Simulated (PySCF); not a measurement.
Several structures and their simulated spectra, in scrambled order.

A. SMILES C(C#CC)[SiH2]OC
B. `InChI=1S/C2H5F3OSi/c3-2(4,5)6-1-7/h1H2,7H3`
C. `C[C@@H](O)[C@H]1C=C[SiH2]1`

Spectrum 1. $^{1}$H NMR (400 MHz, computed): δ 4.08 (m, 3H), 4.07 (m, 2H). $^{13}$C{$^{1}$H} NMR (computed): δ 131.6 (C), 56.9 (CH2).

Spectrum 2. $^{1}$H NMR (400 MHz, computed): δ 4.79 (t, 2H), 3.76 (s, 3H), 2.01 (t, 2H), 1.91 (s, 3H). $^{13}$C{$^{1}$H} NMR (computed): δ 80.2 (C), 78.9 (C), 53.9 (CH3), 5.1 (CH2), 4.9 (CH3).

Spectrum 3. $^{1}$H NMR (400 MHz, computed): δ 7.20 (m, 1H), 6.36 (m, 1H), 4.99 (m, 1H), 4.89 (m, 1H), 3.91 (m, 1H), 2.31 (m, 1H), 1.30 (d, 3H), 0.46 (br s, 1H). $^{13}$C{$^{1}$H} NMR (computed): δ 164.5 (CH), 145.8 (CH), 76.2 (CH), 47.8 (CH), 26.6 (CH3).

Rapidly exchanging positions averaged, isolated molecule, single conformer, non-relativistic. Shieldings: GIAO PBE0/pcSseg-1; structure optimised with GFN2-xTB; PySCF 2.14.

Shifts are taken against calculated references (same method and geometry level): TMS for $^{1}$H (σ = 31.72 ppm) and $^{13}$C (σ = 186.93 ppm). Splittings of carbon signals by F and P are missing where no couplings were computed. Where no couplings were computed, multiplicities follow the n + 1 count of equivalent neighbours, and m marks all less simple cases (inequivalent or close neighbours, rings, F or P nearby). Shifts are as computed. Against solution values, carbons near 30 ppm lie about +3 ppm off and those near 130 ppm about +5 ppm. Of 1309 compounds with measured shifts, 239 miss one by over three times the rms of a fit or turn the order of signals round; such compounds aren't used in these exercises. OH and NH positions are gas-phase values without hydrogen bonding to other molecules.

Which spectrum belongs to which compound?

Answers

1–B, 2–A, 3–C.

- Spectrum 1 (B): 2 $^{13}$C signals; δC 131.6 is a CF3 carbon; δC 56.9 is an sp3 CH2 bonded to O and Si.
- Spectrum 2 (A): 5 $^{13}$C signals; δC 80.2 is an alkyne carbon; δC 78.9 is an alkyne carbon.
- Spectrum 3 (C): 5 $^{13}$C signals; δC 164.5 is an alkene CH; δC 145.8 is an alkene CH.

Run times: 3 timed runs behind this (PBE0/pcSseg-1 NMR shielding; inputs of 12 to 17 atoms) needed 26 to 30 s of wall time each, on one thread of Arm Neoverse N1 or Arm Neoverse V1 (where recorded). Some hosts were shared with other jobs.
